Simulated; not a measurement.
**Telling isomers of C2H2FSe+ apart by their spectra**

These gas-phase data were calculated for one isomer of C2H2FSe+ at r2SCAN-D4/def2-SVP (harmonic, unscaled wavenumbers; equilibrium rotational constants with average atomic masses):

* rotational constants: 31.05, 1.79, 1.711 GHz
* all wavenumbers above 1500 cm⁻¹: 3023, 2972

Candidates:

(1) `FCC#[Se+]`, a singlet
(2) `FC1=[Se+]C1`, a singlet

Which candidate do the data belong to? Where the bands don't settle it, estimate the moments of inertia from typical bond lengths.

Candidate (1). The rotational constants decide: (2) would give 11.46, 3.496, 2.73 GHz.

The same quantities for all candidates:

```tsv
	rotational constants (GHz)	wavenumbers above 1500 cm⁻¹	E above the lowest, r2SCAN-D4/def2-SVP (kcal/mol)
(1)	31.05, 1.79, 1.711	3023, 2972	0.0
(2)	11.46, 3.496, 2.73	3200, 3082, 1607	1.1
```

Harmonic stretches to hydrogen usually lie a few per cent above observed fundamentals. Programs: an electronic-structure code.

Timing: 4 timed runs behind this (inputs of 6 atoms) took 9.6 to 33 s of wall time each, on 2 threads of Arm Neoverse V1. The hosts were shared, so the times are rough. The program was a development build.
